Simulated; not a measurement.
The gradient vanishes at this geometry of Se2F2 (point group C2h).

```xyz
4

Se     0.2870     0.0000    -1.1500
Se    -0.2870     0.0000     1.1500
F     -1.4031     0.0000    -1.6304
F      1.4031     0.0000     1.6304
```
Charge 0, spin multiplicity 1.

Q: Minimum or saddle, according to frozen-core MP2/def2-TZVP, restricted?

A: First-order saddle, 124i cm⁻¹. Modes (cm⁻¹): 124i, 98, 183, 337, 678, 683. The lowest imaginary mode moves mainly F4, F3. Stepping along it and relaxing lowers the energy by 23.4 kcal/mol: the network is kept, and the end is a twisted (dihedral 89°) chain F–Se–Se–F, SMILES F[Se][Se]F (that point against this one: Se–Se 2.18 against 2.37 Å; sorted bond angles differing by up to 13°; F–Se–Se–F torsions 89° against 180°), and the point group is then C2 (minimum).
